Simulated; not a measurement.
Ra IV, configuration [Hg] 6p4.5 7p0.5 (fractional occupations, a model configuration). All-electron calculation, scalar-relativistic Kohn-Sham, PBE, spin-polarised, spherical densities, point nucleus; open shells are filled with parallel spins first (spin-orbit coupling, left out, can overturn this in heavy ions). Program: a radial shooting solver on a logarithmic mesh with Libxc functionals.

Normalised radial functions P(r) = r R(r), r in bohr:

r	6s down	6p down
0.002412	0.0928	0.0071
0.002831	0.0998	0.0091
0.003295	0.1061	0.0116
0.003867	0.1117	0.0149
0.004538	0.1160	0.0191
0.005326	0.1181	0.0243
0.00625	0.1174	0.0308
0.007334	0.1130	0.0388
0.008607	0.1037	0.0486
0.0101	0.0889	0.0602
0.01185	0.0675	0.0736
0.01391	0.0392	0.0887
0.01632	0.0043	0.1050
0.01915	-0.0362	0.1213
0.02248	-0.0796	0.1362
0.02638	-0.1218	0.1473
0.03096	-0.1568	0.1513
0.03633	-0.1770	0.1446
0.04263	-0.1745	0.1236
0.05003	-0.1429	0.0855
0.05871	-0.0797	0.0300
0.06889	0.0103	-0.0392
0.08085	0.1127	-0.1127
0.09412	0.1992	-0.1728
0.1104	0.2501	-0.2076
0.1296	0.2326	-0.1954
0.1521	0.1348	-0.1262
0.1785	-0.0276	-0.0069
0.2095	-0.2067	0.1348
0.2458	-0.3327	0.2528
0.2885	-0.3405	0.2974
0.3385	-0.2024	0.2354
0.3972	0.0485	0.0705
0.4662	0.3213	-0.1508
0.5471	0.5007	-0.3509
0.642	0.4957	-0.4491
0.7534	0.2823	-0.3929
0.8841	-0.0819	-0.1818
1.037	-0.4813	0.1302
1.218	-0.7938	0.4565
1.429	-0.9406	0.7117
1.677	-0.9091	0.8394
1.968	-0.7441	0.8252
2.309	-0.5205	0.6965
2.688	-0.3196	0.5187
3.154	-0.1624	0.3303
3.702	-0.0685	0.1798
4.344	-0.0234	0.0819
5.098	-0.0062	0.0302
5.982	-0.0012	0.0087
7.02	-0.0002	0.0019
8.238	0.0000	0.0003
9.668	0.0000	0.0000
11.35	0.0000	0.0000
13.31	0.0000	0.0000

6s down: eigenvalue -60.147 eV, 5 radial nodes at r = 0.0166, 0.0677, 0.174, 0.386, 0.856 bohr, <r> = 1.63 bohr, 90 % of the charge inside 2.31 bohr. 6p down: eigenvalue -40.387 eV, 4 radial nodes at r = 0.0631, 0.180, 0.419, 0.974 bohr, <r> = 1.97 bohr, 90 % of the charge inside 2.82 bohr.

The calculation behind this took 0.43 s of wall time on one thread (processor not recorded).
